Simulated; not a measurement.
Values are calculated unless marked as measured or tabulated.
Q: Neutral oganesson, 118 electrons, occupied as [Rn] 5f14 6d10 7s2 7p6 (a chosen configuration; the ground configuration is not known). Level of theory: Dirac Kohn-Sham, Wu-Cohen GGA, spin-unpolarised, spherical densities, finite nucleus; Fermi nuclear charge, rms radius 6.14 fm (estimated from 0.836 A^(1/3) + 0.57 fm) (a radial shooting solver on a logarithmic mesh with Libxc functionals). Some entries of the table are withheld. Estimate them.

orbital  occ.  eigenvalue (eV)  r(max) (bohr)  <r^2> (bohr^2)
1s1/2       2        -221535.5       0.004509       0.0001158
2s1/2       2        -46267.82        0.03106        0.001625
2p1/2       2              (1)        0.01921        0.001007
2p3/2       4              (2)        0.03246        0.002154
3s1/2       2        -12564.27        0.09048         0.01091
3p1/2       2        -12072.72        0.08143        0.009370
3p3/2       4        -8466.654         0.1069         0.01536
3d3/2       4        -7634.009        0.08035         0.01116
3d5/2       6        -7064.292        0.08634         0.01265
4s1/2       2        -3697.868         0.2010         0.04908
4p1/2       2        -3442.530         0.1945         0.04700
4p3/2       4        -2396.646         0.2405         0.07066
4d3/2       4              (3)         0.2265         0.06640
4d5/2       6              (4)         0.2378         0.07289
4f5/2       6        -1292.796         0.1928         0.06124
4f7/2       8        -1245.568         0.1975         0.06404
5s1/2       2        -1021.455         0.3979          0.1863
5p1/2       2        -901.7291         0.3989          0.1903
5p3/2       4        -590.2115         0.4831          0.2804
5d3/2       4              (5)         0.4949          0.3086
5d5/2       6              (6)         0.5173          0.3383
6s1/2       2        -218.1823            (7)          0.7229
6p1/2       2        -171.0374         0.7983          0.7970
5f5/2       6        -157.0455         0.5416             (8)
5f7/2       8        -147.2502         0.5531             (9)
6p3/2       4         -96.5633         0.9830           1.243
6d3/2       4         -39.1503           (10)           1.803
6d5/2       6         -32.1914           (11)           2.048
7s1/2       2         -26.9898          1.628           3.660
7p1/2       2         -14.6557          1.811           4.943
7p3/2       4          -5.5269          2.458           10.03

A: 
(1) 2p1/2 eigenvalue (eV): -45390.79
(2) 2p3/2 eigenvalue (eV): -30615.95
(3) 4d3/2 eigenvalue (eV): -1986.449
(4) 4d5/2 eigenvalue (eV): -1828.632
(5) 5d3/2 eigenvalue (eV): -412.5030
(6) 5d5/2 eigenvalue (eV): -370.3631
(7) 6s1/2 r(max) (bohr): 0.7706
(8) 5f5/2 <r^2> (bohr^2): 0.4236
(9) 5f7/2 <r^2> (bohr^2): 0.4434
(10) 6d3/2 r(max) (bohr): 1.118
(11) 6d5/2 r(max) (bohr): 1.180

The run behind this needed 0.24 s (wall time) on one thread (processor not recorded).
